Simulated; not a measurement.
A set of 12 reactions (redistribution), with CCSD(T)/CBS values in kJ/mol:

```
                                                                              reaction      ΔE
                     `C[NH][GaH2]` + `C=C[NH][GeH3]` → `C=C[NH][GaH2]` + `C[NH][GeH3]`    -2.9
  `N[Si@H](Cl)[Si@@H](N)O` + `O[SiH2][SiH3]` → `N[SiH](O)Cl` + `N[SiH](O)[SiH2][SiH3]`   -41.4
               `[CH3][In]([F])[GeH3]` + `FBCF` → `FB[CH2][GeH3]` + `[CH3][In]([F])[F]`  -118.3
     `[SiH3][SiH2][GaH2]` + `N=[C](F)[AlH2]` → `N=[C]([AlH2])[SiH3]` + `F[SiH2][GaH2]`  -115.3
     `C[SiH](N)[AlH2]` + `C[SiH](Cl)[SiH2]O` → `C[SiH](Cl)[SiH2][AlH2]` + `C[SiH](N)O`   -85.8
`[CH3][AlH][SiH2]CF` + `[CH3][GeH2][F]` → `[CH3][AlH][SiH3]` + `[CH3][GeH]([F])[CH2]F`    24.6
                         `[SiH3][SiH2][GaH2]` + `BF` → `F[SiH2][SiH3]` + `[BH2][GaH2]`    62.5
                 `BC1=CC1` + `[SiH3][SbH][SiH3]` → `[BH2][SbH][SiH3]` + `[SiH3]C1=CC1`    58.8
                                             `CSBO` + `BCC(F)Br` → `CSB(O)F` + `BCCBr`  -213.4
          `[OH][Ga]([OH])[O][SiH3]` + `NB(O)Cl` → `[OH][Ga]([Cl])[O][SiH3]` + `NB(O)O`   -77.0
                                 `CBCN` + `[F][GeH2][Cl]` → `NCBCl` + `[CH3][GeH2][F]`   -19.1
           `N[SiH](F)P` + `N[SiH2]O[SiH](N)F` → `N[Si@@H](F)O[Si@@H](N)F` + `N[SiH2]P`    -0.7
```

Isolated molecules relaxed with PBE0-D4/def2-TZVP; ΔE leaves out vibrations. CBS: MP2 limit from def2 TZ/QZ plus the TZ coupled-cluster correction, frozen cores. This one scheme is used for every species. DFT in def2-TZVPP. B3LYP here is the variant with VWN-RPA as its local correlation; programs differ in this. Elements past krypton have def2 core potentials. For Br, Ga, Ge, In, Sb outer-core shells are correlated without core-valence functions, which leaves a few kJ/mol of doubt a bond. Scalar relativity is left out up to krypton. One conformer a species, not always the lowest. Close contacts that the SMILES don't draw, and that count in the energies: Al···Cl 2.52 Å in `C[SiH](Cl)[SiH2][AlH2]`; F···Al 2.06 Å in `[CH3][AlH][SiH2]CF`.

(1) Give the mean, mean absolute and largest difference (level minus CCSD(T)/CBS, kJ/mol) for: r2SCAN-D4, PBE0-D4, B3LYP-D4, ωB97X-V, ωB97M-V, PBE, PBE0, SCS-MP2/def2-TZVPP, CCSD/def2-TZVPP, CCSD(T)/def2-TZVPP, HF/def2-QZVPP, MP2/def2-QZVPP, SCS-MP2/def2-QZVPP, CCSD/CBS(def2). (An estimate is asked.)

The largest T1 diagnostic in the set is 0.016, for `[CH3][In]([F])[F]` (customary mark 0.02).

CCSD(T)/CBS is a level of theory with its own doubt, and the functionals carry their triple-zeta basis error, so these figures describe this set and don't rank the functionals.

## Answers

(1) The calculation gave: 
```json
{"level": "r2SCAN-D4", "mean": "4.7", "mean absolute": "5.9", "largest": "22.6"}
{"level": "PBE0-D4", "mean": "6.1", "mean absolute": "7.7", "largest": "27.3"}
{"level": "B3LYP-D4", "mean": "4.3", "mean absolute": "5.6", "largest": "15.9"}
{"level": "ωB97X-V", "mean": "3.5", "mean absolute": "4.3", "largest": "15.0"}
{"level": "ωB97M-V", "mean": "3.0", "mean absolute": "4.3", "largest": "10.0"}
{"level": "PBE", "mean": "9.1", "mean absolute": "9.9", "largest": "34.2"}
{"level": "PBE0", "mean": "5.8", "mean absolute": "7.4", "largest": "27.1"}
{"level": "SCS-MP2/def2-TZVPP", "mean": "-0.9", "mean absolute": "3.0", "largest": "-7.0"}
{"level": "CCSD/def2-TZVPP", "mean": "-0.6", "mean absolute": "3.5", "largest": "-9.8"}
{"level": "CCSD(T)/def2-TZVPP", "mean": "0.6", "mean absolute": "2.0", "largest": "5.7"}
{"level": "HF/def2-QZVPP", "mean": "-4.4", "mean absolute": "13.5", "largest": "-36.5"}
{"level": "MP2/def2-QZVPP", "mean": "-1.3", "mean absolute": "3.4", "largest": "-9.9"}
{"level": "SCS-MP2/def2-QZVPP", "mean": "-1.5", "mean absolute": "3.6", "largest": "-11.1"}
{"level": "CCSD/CBS(def2)", "mean": "-1.2", "mean absolute": "2.9", "largest": "-6.6"}
```

Wall times of runs on species here (4 to 14 atoms): PBE0-D4/def2-TZVPP single point (46 runs), 0.3 to 19 s each on 2 to 4 threads, plus one NVIDIA H100 GPU for 3 of the runs; r2SCAN-D4/def2-TZVPP single point (46 runs), 0.7 to 20 s each on 2 to 4 threads, plus one NVIDIA H100 GPU for 3 of the runs; wB97X-V/def2-TZVPP single point (46 runs), 0.95 to 36 s each on 2 to 4 threads, plus one NVIDIA H100 GPU for 3 of the runs; wB97M-V/def2-TZVPP single point (46 runs), 1.1 to 44 s each on 2 to 4 threads, plus one NVIDIA H100 GPU for 3 of the runs; PBE0-D4/def2-TZVP relaxation (46 runs), 1.9 s to 2.8 min each on 2 to 4 threads, plus one NVIDIA H100 GPU for 6 of the runs; PBE0-D4/def2-TZVP vibrational analysis (34 runs), 2.1 s to 3.6 min each on 2 to 4 threads. They ran on various AMD EPYC, Arm Neoverse and Intel Xeon processors (where recorded). Some hosts and some GPUs were shared, so the times are rough. The program was a development build.
